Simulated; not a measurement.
Reactions of C₂H₇NSn (`C[C](=N)[SnH3]`).

Calculated with an electronic-structure code (gas phase, PBE0-D4/def2-TZVP geometries, no zero-point term in ΔE). CCSD(T)/CBS adds triple-zeta CCSD(T) − MP2 to the extrapolated MP2 energy (def2 sets, frozen cores). This one scheme is used for every species. Double bonds are as drawn, so ΔE can hold a change between cis and trans. DFT in def2-TZVPP. B3LYP here is the variant with VWN-RPA as its local correlation; programs differ in this. Triplets are unrestricted, without spin–orbit coupling. def2 core potentials past Kr. For Ge, I, Sn outer-core shells are correlated without core-valence functions, which leaves a few kJ/mol of doubt a bond. Scalar relativity is left out up to krypton. One conformer a species, not always the lowest.

```json
{"reaction": "`C[C](=N)[SnH3]` + `[BH2][GeH2][CH3]` → `[CH3][SnH3]` + `[BH2][GeH2][C](C)=N`", "MP2/CBS(def2) (kJ/mol)": "-7", "r2SCAN-D4 (kJ/mol)": "-8", "B3LYP-D4 (kJ/mol)": "-6", "CCSD(T)/CBS(def2) (kJ/mol)": "-7"}
{"reaction": "`C[C](=N)[SnH3]` + HI → `[SnH3][I]` + `CC=N`", "MP2/CBS(def2) (kJ/mol)": "-144", "r2SCAN-D4 (kJ/mol)": "-136", "B3LYP-D4 (kJ/mol)": "-134", "CCSD(T)/CBS(def2) (kJ/mol)": "-138"}
{"reaction": "`C[C](=N)[SnH3]` + `N/C=C/C=O` → `N/C=[CH]/[SnH3]` + `CC(=N)C=O`", "MP2/CBS(def2) (kJ/mol)": "17", "r2SCAN-D4 (kJ/mol)": "33", "B3LYP-D4 (kJ/mol)": "31", "CCSD(T)/CBS(def2) (kJ/mol)": "14"}
{"reaction": "`C[C](=N)[SnH3]` + CH₃SH → `C[S][SnH3]` + `CC=N`", "MP2/CBS(def2) (kJ/mol)": "-81", "r2SCAN-D4 (kJ/mol)": "-79", "B3LYP-D4 (kJ/mol)": "-78", "CCSD(T)/CBS(def2) (kJ/mol)": "-79"}
{"reaction": "`C[C](=N)[SnH3]` → `N=C[CH2][SnH3]`", "MP2/CBS(def2) (kJ/mol)": "-15", "r2SCAN-D4 (kJ/mol)": "-10", "B3LYP-D4 (kJ/mol)": "-9", "CCSD(T)/CBS(def2) (kJ/mol)": "-12"}
{"reaction": "`C[C](=N)[SnH3]` + H₂S → `N=[C](S)[SnH3]` + CH₄", "MP2/CBS(def2) (kJ/mol)": "-13", "r2SCAN-D4 (kJ/mol)": "-16", "B3LYP-D4 (kJ/mol)": "-12", "CCSD(T)/CBS(def2) (kJ/mol)": "-7"}
{"reaction": "`C[C](=N)[SnH3]` + `C[C](F)(Cl)[GeH3]` → `C[C](F)(Cl)[SnH3]` + `C[C](=N)[GeH3]`", "MP2/CBS(def2) (kJ/mol)": "2", "r2SCAN-D4 (kJ/mol)": "2", "B3LYP-D4 (kJ/mol)": "2", "CCSD(T)/CBS(def2) (kJ/mol)": "1"}
{"reaction": "`C[C](=N)[SnH3]` → `[CH2]` (triplet) + `N=[CH][SnH3]`", "MP2/CBS(def2) (kJ/mol)": "481", "r2SCAN-D4 (kJ/mol)": "446", "B3LYP-D4 (kJ/mol)": "458", "CCSD(T)/CBS(def2) (kJ/mol)": "465"}
{"reaction": "`C[C](=N)[SnH3]` + `F[C]1=[CH][AlH]1` → `[SnH3][C]1=[CH][AlH]1` + `CC(=N)F`", "MP2/CBS(def2) (kJ/mol)": "-59", "r2SCAN-D4 (kJ/mol)": "-52", "B3LYP-D4 (kJ/mol)": "-48", "CCSD(T)/CBS(def2) (kJ/mol)": "-54"}
{"reaction": "`C[C](=N)[SnH3]` + `C=N` → `C=NC(C)=N` + `[SnH4]`", "MP2/CBS(def2) (kJ/mol)": "-8", "r2SCAN-D4 (kJ/mol)": "-25", "B3LYP-D4 (kJ/mol)": "-19", "CCSD(T)/CBS(def2) (kJ/mol)": "-8"}
```

Largest T1 diagnostic: 0.016, for `N/C=C/C=O`.

Wall-clock times of runs on species here (2 to 13 atoms): PBE0-D4/def2-TZVPP single point (27 runs), 0.25 to 7.5 s each on 2 to 4 threads, plus one NVIDIA H100 GPU for one of the runs; r2SCAN-D4/def2-TZVPP single point (27 runs), 0.45 to 9.5 s each on 2 to 4 threads, plus one NVIDIA H100 GPU for one of the runs; PBE0-D4/def2-TZVP relaxation (27 runs), 0.6 to 75 s each on 2 to 4 threads, plus one NVIDIA H100 GPU for 3 of the runs; PBE0-D4/def2-TZVP vibrational analysis (18 runs), 1.7 s to 2.9 min each on 2 to 4 threads. They ran on various AMD EPYC, Arm Neoverse and Intel Xeon processors (where recorded). Some hosts and some GPUs were shared with other jobs. The program was a development build.
